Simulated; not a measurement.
Input file:

```yaml
crystal:
  periodic: [false, false, false]
  atoms:
    - { symbol: Sn, position_ang: [0.0, 0.0, 0.0] }
    - { symbol: H, position_ang: [1.2376, 0.0, 1.4939] }
    - { symbol: H, position_ang: [1.8209, 0.0, 0.6694] }
    - { symbol: H, position_ang: [-0.8195, 1.4198, -0.5794] }
    - { symbol: H, position_ang: [-0.8195, -1.4198, -0.5794] }
basis:
  gaussian: { orbitals: def2-SVP }
hamiltonian:
  xc: pbe0
relax:
  f_tol: 0.15
  max_steps: 25
  restrain:
    - { distance: [1, 2], at: 0.66, k: 30.0 }
    - { distance: [0, 1], at: 2.94, k: 30.0 }
    - { distance: [0, 2], at: 2.94, k: 30.0 }
```

Command:

```bash
$ dft run input.yaml --threads 1 --pin off --max-ram 2048MiB --backend cpu --events-out ev --progress --plain --runs-dir out
```

Hardware: 1 thread of Intel(R) Xeon(R) 6975P-C (Granite Rapids), on a shared host.

Problem. Roughly how long does this run take, and how much memory?

Solution. 7.2 s, with a peak of 0.11 GiB, for 9 ionic steps.
